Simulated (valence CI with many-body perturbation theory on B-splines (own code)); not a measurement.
# E1 line list for Lv33+

Computed by relativistic CI+MBPT: five valence electrons over a frozen Dirac-Fock core [Xe] 4f14 5d10, radial functions for each j: 7 s, 7 p, 7 d, 7 f, 4 g, 2 h, with the one-electron correlation potential Σ1, the two-electron term Σ2, the three-electron term Σ3, Breit, model QED; selected CI, second order for the rest, scaled by the run's own slope (own B-spline code, finite nucleus).

The last digits are not significant, and no measured levels were compared; by estimate large intervals hold to a few tenths of a per cent, small ones and those within an open d or f shell to about a per cent. Core correlation moves these levels by up to 19000 cm⁻¹, and in measured spectra 5 to 20 % of such shifts remained as error; rates that hang on mixing are uncertain with them. Among the levels kept, up to 350 cm⁻¹ of a level comes from second order outside the variational space, and about a tenth of that is noise between levels of different J, which matters for small intervals. The start configuration was taken from a lighter ion of the sequence.

Lines 1 to 50 of 127 in falling wavelength, among levels below 197110 cm⁻¹, chosen from the strongest by gf and those to the six lowest levels. Wavelengths and rates use the calculated energies. Electric multipoles are in the length gauge, E1 and E2 with the static RPA response of the core. Weak lines are less certain than strong ones. Lines between different terms over intervals too small for the method are left out, as are lines whose strength nearly cancels. The highest levels of a list are the least certain.

Levels are named by their leading jj configuration (3d3/2^4 stands for four electrons in 3d with j = 3/2), which in mixed levels can hold well under half, so a name can repeat and another be missing. Letters in brackets count levels of one name in rising energy.

```
λ vac (nm)                         Upper                         Lower   A (s⁻¹)  S (a.u.) with core polarisation  S without
      2463   (5f5/2^3 5f7/2^2) J=9/2 [c]  (5f5/2^3 5f7/2 6s) J=7/2 [a]  6.26e-01                         4.61e-05   6.98e-05
      2411     (5f5/2^3 5f7/2 6s) J=13/2  (5f5/2^3 5f7/2^2) J=15/2 [b]  5.04e-01                         4.88e-05   7.33e-05
      2391  (5f5/2^3 5f7/2 6s) J=9/2 [b]  (5f5/2^3 5f7/2^2) J=11/2 [b]  4.15e-01                         2.80e-05   4.04e-05
      2299     (5f5/2^3 5f7/2 6s) J=15/2  (5f5/2^3 5f7/2^2) J=17/2 [b]  9.61e-01                         9.22e-05   1.39e-04
      1831  (5f5/2^3 5f7/2 6s) J=9/2 [a]  (5f5/2^3 5f7/2^2) J=11/2 [a]  5.97e-01                         1.81e-05   2.70e-05
      1815     (5f5/2^4 5f7/2) J=5/2 [b]            (5f5/2^4 6s) J=3/2  2.57e+00                         4.54e-05   6.72e-05
      1288  (5f5/2^3 5f7/2 6s) J=9/2 [b]   (5f5/2^3 5f7/2^2) J=9/2 [c]  5.06e+00                         5.34e-05   8.00e-05
     998.7      (5f5/2^3 5f7/2 6s) J=5/2   (5f5/2^3 5f7/2^2) J=7/2 [b]  4.56e+00                         1.34e-05   2.08e-05
     829.7      (5f5/2^3 5f7/2 6s) J=5/2   (5f5/2^3 5f7/2^2) J=5/2 [b]  3.81e+00                         6.44e-06   9.89e-06
     778.7            (5f5/2^4 6s) J=9/2     (5f5/2^4 5f7/2) J=9/2 [a]  4.77e+00                         1.11e-05   1.67e-05
     742.4   (5f5/2^3 5f7/2^2) J=9/2 [d]  (5f5/2^3 5f7/2 6s) J=7/2 [a]  2.10e+01                         4.23e-05   6.40e-05
     699.3   (5f5/2^3 5f7/2^2) J=9/2 [c]  (5f5/2^3 5f7/2 6s) J=9/2 [a]  7.24e+00                         1.22e-05   1.78e-05
     694.8  (5f5/2^3 5f7/2 6s) J=9/2 [b]   (5f5/2^3 5f7/2^2) J=7/2 [b]  4.27e+00                         7.06e-06   1.09e-05
     686.8   (5f5/2^3 5f7/2^2) J=5/2 [c]  (5f5/2^3 5f7/2 6s) J=7/2 [a]  8.44e+00                         8.09e-06   1.20e-05
     681.2   (5f5/2^3 5f7/2^2) J=9/2 [c]     (5f5/2^3 5f7/2 6s) J=11/2  1.31e+01                         2.05e-05   3.20e-05
     666.5  (5f5/2^3 5f7/2 6s) J=9/2 [a]   (5f5/2^3 5f7/2^2) J=9/2 [a]  1.38e+01                         2.02e-05   3.02e-05
     662.6     (5f5/2^4 5f7/2) J=7/2 [b]            (5f5/2^4 6s) J=7/2  1.48e+00                         1.70e-06   2.61e-06
     612.2            (5f5/2^4 6s) J=7/2     (5f5/2^4 5f7/2) J=5/2 [a]  9.15e-02                         8.29e-08   8.70e-08
     559.3  (5f5/2^3 5f7/2^2) J=11/2 [b]  (5f5/2^3 5f7/2 6s) J=9/2 [a]  4.19e+01                         4.34e-05   6.49e-05
     547.7  (5f5/2^3 5f7/2^2) J=11/2 [b]     (5f5/2^3 5f7/2 6s) J=11/2  2.76e+01                         2.69e-05   4.10e-05
     484.6  (5f5/2^3 5f7/2 6s) J=9/2 [b]     (5f5/2^4 5f7/2) J=7/2 [c]  9.68e+00                         5.44e-06   8.24e-06
     459.8            (5f5/2^4 6s) J=7/2     (5f5/2^4 5f7/2) J=7/2 [a]  1.44e+01                         5.53e-06   8.22e-06
     456.8     (5f5/2^3 5f7/2 6s) J=15/2  (5f5/2^3 5f7/2^2) J=17/2 [a]  5.59e+01                         4.21e-05   6.25e-05
     439.8  (5f5/2^3 5f7/2^2) J=11/2 [c]  (5f5/2^3 5f7/2 6s) J=9/2 [a]  5.57e+01                         2.81e-05   4.17e-05
     432.6  (5f5/2^3 5f7/2^2) J=11/2 [c]     (5f5/2^3 5f7/2 6s) J=11/2  3.05e+01                         1.46e-05   2.19e-05
     429.7  (5f5/2^3 5f7/2 6s) J=7/2 [b]     (5f5/2^4 5f7/2) J=7/2 [c]  2.82e+02                         8.84e-05   1.32e-04
     429.1    (5f5/2^4 5f7/2) J=11/2 [b]            (5f5/2^4 6s) J=9/2  1.02e+01                         4.77e-06   6.56e-06
     419.4     (5f5/2^3 5f7/2 6s) J=13/2  (5f5/2^3 5f7/2^2) J=15/2 [a]  1.26e+02                         6.42e-05   9.61e-05
     417.0      (5f5/2^3 5f7/2 6s) J=5/2   (5f5/2^3 5f7/2^2) J=3/2 [a]  1.97e+01                         4.22e-06   6.02e-06
     415.1   (5f5/2^3 5f7/2^2) J=9/2 [d]     (5f5/2^3 5f7/2 6s) J=11/2  5.23e+01                         1.85e-05   2.75e-05
     396.1  (5f5/2^3 5f7/2 6s) J=7/2 [a]   (5f5/2^3 5f7/2^2) J=9/2 [a]  3.90e+01                         9.56e-06   1.43e-05
     389.2     (5f5/2^4 5f7/2) J=9/2 [b]            (5f5/2^4 6s) J=7/2  7.38e+01                         2.15e-05   3.23e-05
     381.9     (5f5/2^3 5f7/2 6s) J=15/2  (5f5/2^3 5f7/2^2) J=13/2 [a]  3.44e+01                         1.51e-05   2.21e-05
     363.3  (5f5/2^3 5f7/2 6s) J=9/2 [b]  (5f5/2^3 5f7/2^2) J=11/2 [a]  1.66e+02                         3.93e-05   5.73e-05
     334.7  (5f5/2^3 5f7/2 6s) J=7/2 [b]   (5f5/2^3 5f7/2^2) J=7/2 [a]  5.25e+01                         7.77e-06   1.24e-05
     316.7            (5f5/2^4 6s) J=3/2         (5f5/2^4 5f7/2) J=1/2  8.27e+01                         5.19e-06   8.00e-06
     312.2     (5f5/2^4 5f7/2) J=5/2 [b]            (5f5/2^4 6s) J=7/2  3.87e+00                         3.49e-07   4.45e-07
     287.2   (5f5/2^3 5f7/2^2) J=5/2 [a]            (5f5/2^4 6s) J=5/2  2.00e+02                         1.40e-05   2.14e-05
     274.8            (5f5/2^4 6s) J=9/2     (5f5/2^4 5f7/2) J=7/2 [a]  5.18e+01                         5.31e-06   7.69e-06
     273.9            (5f5/2^4 6s) J=1/2     (5f5/2^4 5f7/2) J=3/2 [b]  7.75e+02                         1.57e-05   2.25e-05
     269.8  (5f5/2^3 5f7/2 6s) J=9/2 [b]   (5f5/2^3 5f7/2^2) J=9/2 [a]  8.89e+02                         8.62e-05   1.29e-04
     254.3            (5f5/2^4 6s) J=3/2     (5f5/2^4 5f7/2) J=3/2 [a]  1.17e+03                         3.81e-05   5.51e-05
     251.9  (5f5/2^3 5f7/2 6s) J=7/2 [b]   (5f5/2^3 5f7/2^2) J=9/2 [a]  5.77e+01                         3.64e-06   5.37e-06
     248.1   (5f5/2^3 5f7/2^2) J=5/2 [a]            (5f5/2^4 6s) J=3/2  6.18e+02                         2.79e-05   4.14e-05
     247.0     (5f5/2^3 5f7/2 6s) J=11/2    (5f5/2^4 5f7/2) J=11/2 [b]  3.90e+02                         3.48e-05   5.19e-05
     244.7  (5f5/2^3 5f7/2 6s) J=9/2 [a]    (5f5/2^4 5f7/2) J=11/2 [b]  3.44e+02                         2.49e-05   3.59e-05
     233.3            (5f5/2^4 6s) J=3/2     (5f5/2^4 5f7/2) J=5/2 [a]  1.90e+02                         4.77e-06   6.73e-06
     223.1            (5f5/2^4 6s) J=5/2     (5f5/2^4 5f7/2) J=3/2 [a]  1.83e+02                         6.02e-06   8.60e-06
     217.4   (5f5/2^3 5f7/2^2) J=3/2 [a]            (5f5/2^4 6s) J=3/2  6.59e+02                         1.34e-05   2.03e-05
     207.4     (5f5/2^4 5f7/2) J=7/2 [c]            (5f5/2^4 6s) J=5/2  8.38e+02                         2.95e-05   4.25e-05
```

The calculation behind this took 25 min of wall time on one thread of Intel Xeon at 2.3 GHz. The host was shared, so the time is rough.
